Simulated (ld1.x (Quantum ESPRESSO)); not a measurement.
**Plane-wave convergence, TM potential for Ce**

Ce (Z = 58), norm-conserving Troullier–Martins (Kleinman–Bylander form), made with ld1.x (Quantum ESPRESSO) 7.5 (revPBE, scalar-relativistic). Core [Xe], reference 4f1 5d1 6s1 6p1. Waves: 6s (bound): rc 2.75 bohr; 6p (bound): rc 4.20 bohr; 5d (bound): rc 3.85 bohr; 4f (bound): rc 1.40 bohr. Local part: all-electron potential smoothed inside 1.80 bohr (lloc = -1). Core correction: none.

The pseudo-atom Hamiltonian at the reference potential is diagonalised in spherical Bessel functions j_l(qr) that vanish at 20 bohr, with q² up to the cutoff. All-electron valence levels (Ry): 6s -0.3168, 6p -0.1356, 5d -0.2876, 4f -0.4764.

Q: How do the lowest levels (Ry) of each channel move with the cutoff, and are there ghosts?

A:

```csv
cutoff (Ry),s #1,s #2,s #3,p #1,p #2,p #3,d #1,d #2,f #1,Σ f·Δε (mRy)
8,-3.7927,-0.3120,-0.0239,-1.8855,-0.1356,0.0181,-0.2741,0.0152,0.0659,560.7
21,-5.0920,-0.3163,-0.0252,-3.4694,-0.1356,0.0180,-0.2876,0.0142,0.0658,542.7
45,-5.2072,-0.3167,-0.0256,-3.6132,-0.1356,0.0180,-0.2876,0.0142,0.0658,542.2
70,-5.2077,-0.3168,-0.0256,-3.6140,-0.1356,0.0180,-0.2876,0.0142,0.0655,542.0
120,-5.2078,-0.3168,-0.0256,-3.6140,-0.1356,0.0180,-0.2876,0.0142,-0.4035,73.0
230,-5.2078,-0.3168,-0.0256,-3.6140,-0.1356,0.0180,-0.2876,0.0142,-0.4762,0.2
400,-5.2078,-0.3168,-0.0256,-3.6140,-0.1356,0.0180,-0.2876,0.0142,-0.4764,0.0
```

Result: ghost states, extra bound levels that the all-electron valence spectrum of the same l lacks: s at -70.9 eV, p at -49.2 eV (a true bound ghost makes a file unfit for plane-wave use); 10 mRy is reached at 160 Ry and 1 mRy at 180 Ry.

2 of 7 tests not solved or not reliable.

The run behind this took 2 s (wall time) on one thread (processor not recorded).
